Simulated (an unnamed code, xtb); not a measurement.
One start relaxed at several levels (xtb for GFN2-xTB, else the unnamed code in def2-TZVP; the unnamed code runs restricted): C5H10S, drawn as CC1(C)CCS1.

```xyz
16

C      0.0079    -0.3337    -0.0696
C     -0.2773     1.6557    -1.0285
C     -0.0035     1.1319     0.3706
S     -0.3180     0.0200    -1.8283
C     -1.1296    -1.1557     0.5480
C      1.3738    -1.0059     0.1143
H     -1.2620     2.1647    -1.1027
H      0.5594     2.2738    -1.4183
H     -0.8328     1.3801     1.0692
H      0.9774     1.4884     0.7555
H     -1.1573    -2.1702     0.0965
H     -2.1106    -0.6655     0.3685
H     -0.9772    -1.2550     1.6439
H      2.1741    -0.4091    -0.3740
H      1.3657    -2.0192    -0.3407
H      1.6103    -1.1002     1.1956
```
Charge 0, spin multiplicity 1.

The start has about Cs symmetry, which a relaxation tends to keep; saddle points are then followed down their imaginary modes, and whether a run stops on one can hang on numerical noise. Bonds are judged by distance (1.2 times the sum of covalent radii, 1.32 for bridging hydrogen, 1.5 where pieces are held stiffly; atoms across a flat four-ring of two O, N, S or halogen bridges, and doubly bridged s-block atoms, are not joined).

| level | first stationary point | lowering from it (kcal/mol) | final structure | point group | C–C bonds (Å) | C–S bonds (Å) | C–H bonds (Å) | lowest mode (cm⁻¹) | rough cost (core-s, shared machine) |
|---|---|---|---|---|---|---|---|---|---|
| GFN2-xTB | first-order saddle, 33i cm⁻¹ | 0.0 | same bonds | C1 | 1.516 to 1.539 | 1.831 to 1.861 | 1.087 to 1.090 | 38 | - |
| PBE0-D3(BJ) | … | … | same bonds | C1 | … | … | … | … | 2000 |

Estimate the withheld PBE0-D3(BJ) entries.


- PBE0-D3(BJ), first stationary point: first-order saddle, 84i cm⁻¹
- PBE0-D3(BJ), lowering from it (kcal/mol): 0.5
- PBE0-D3(BJ), C–C bonds (Å): 1.510 to 1.542
- PBE0-D3(BJ), C–S bonds (Å): 1.826 to 1.856
- PBE0-D3(BJ), C–H bonds (Å): 1.089 to 1.096
- PBE0-D3(BJ), lowest mode (cm⁻¹): 119

PBE0-D3(BJ): Another start of this set ends 3.21 kcal/mol lower at this level (C[C@@H]1SC1(C)C; C1).
